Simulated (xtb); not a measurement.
xtb input (GFN2-xTB):

```bash
xtb mol.xyz --gfn 2 --sp --chrg 1 --uhf 0
```
mol.xyz:
```
5

C     -0.60931432    -0.07150314    -0.00816678
C      0.60862331    -0.07740318     0.00545438
H     -1.68778849    -0.07517656    -0.02038983
H      1.68701490    -0.09152508     0.01735328
H      0.00491965     1.06013952     0.01931092
```

End of the output:

```
         :::::::::::::::::::::::::::::::::::::::::::::::::::::
         ::                     SUMMARY                     ::
         :::::::::::::::::::::::::::::::::::::::::::::::::::::
         :: total energy              -5.190075435060 Eh    ::
         :: gradient norm              0.046329533782 Eh/a0 ::
         :: HOMO-LUMO gap              6.964765740072 eV    ::
         ::.................................................::
         :: SCC energy                -5.333324514484 Eh    ::
         :: -> isotropic ES            0.143741429921 Eh    ::
         :: -> anisotropic ES         -0.024829215765 Eh    ::
         :: -> anisotropic XC          0.014476883948 Eh    ::
         :: -> dispersion             -0.000655617915 Eh    ::
         :: repulsion energy           0.143249079424 Eh    ::
         :: add. restraining           0.000000000000 Eh    ::
         :: total charge               1.000000000000 e     ::
         :::::::::::::::::::::::::::::::::::::::::::::::::::::

           -------------------------------------------------
          |                Property Printout                |
           -------------------------------------------------

    * Orbital Energies and Occupations

         #    Occupation            Energy/Eh            Energy/eV
      -------------------------------------------------------------
         1        2.0000           -0.9566337             -26.0313
         2        2.0000           -0.8440181             -22.9669
         3        2.0000           -0.8166856             -22.2231
         4        2.0000           -0.7830891             -21.3089
         5        2.0000           -0.7649191             -20.8145 (HOMO)
         6                         -0.5089687             -13.8497 (LUMO)
         7                         -0.5043477             -13.7240
         8                         -0.3275167              -8.9122
         9                         -0.2402704              -6.5381
        10                         -0.0001736              -0.0047
        11                          0.9653787              26.2693
      -------------------------------------------------------------
                  HL-Gap            0.2559504 Eh            6.9648 eV
             Fermi-level           -0.6369439 Eh          -17.3321 eV

     #   Z          covCN         q      C6AA      α(0)
     1   6 C        2.696     0.047    26.931     8.494
     2   6 C        2.696     0.047    26.931     8.494
     3   1 H        0.926     0.262     0.834     1.428
     4   1 H        0.926     0.262     0.834     1.428
     5   1 H        1.579     0.384     0.503     1.107

 Mol. C6AA /au·bohr⁶  :        166.731960
 Mol. C8AA /au·bohr⁸  :       4176.407177
 Mol. α(0) /au        :         20.951083
Note: The following floating-point exceptions are signalling: IEEE_DENORMAL
normal termination of xtb

Wiberg/Mayer (AO) data.
largest (>0.10) Wiberg bond orders for each atom

 ---------------------------------------------------------------------------
     #   Z sym  total        # sym  WBO       # sym  WBO       # sym  WBO
 ---------------------------------------------------------------------------
     1   6 C    3.837 --     2 C    2.504     3 H    0.900     5 H    0.422
     2   6 C    3.837 --     1 C    2.504     4 H    0.900     5 H    0.422
     3   1 H    0.932 --     1 C    0.900
     4   1 H    0.932 --     2 C    0.900
     5   1 H    0.853 --     2 C    0.422     1 C    0.422
 ---------------------------------------------------------------------------

Topologies differ in total number of bonds
Writing topology from bond orders to xtbtopo.mol

molecular dipole:
                 x           y           z       tot (Debye)
 q only:        0.003       0.673       0.012
   full:        0.004       0.850       0.015       2.162
molecular quadrupole (traceless):
                xx          xy          yy          xz          yz          zz
 q only:        4.663      -0.029      -1.166       0.091       0.042      -3.497
  q+dip:        7.990      -0.051      -2.492       0.151       0.054      -5.498
   full:        5.340      -0.032      -1.030       0.108       0.059      -4.310

           -------------------------------------------------
          | TOTAL ENERGY               -5.190075435060 Eh   |
          | GRADIENT NORM               0.046329533782 Eh/α |
          | HOMO-LUMO GAP               6.964765740072 eV   |
           -------------------------------------------------

------------------------------------------------------------------------
------------------------------------------------------------------------
 total:
 SCF:
```

It need not be the lowest isomer of its formula.
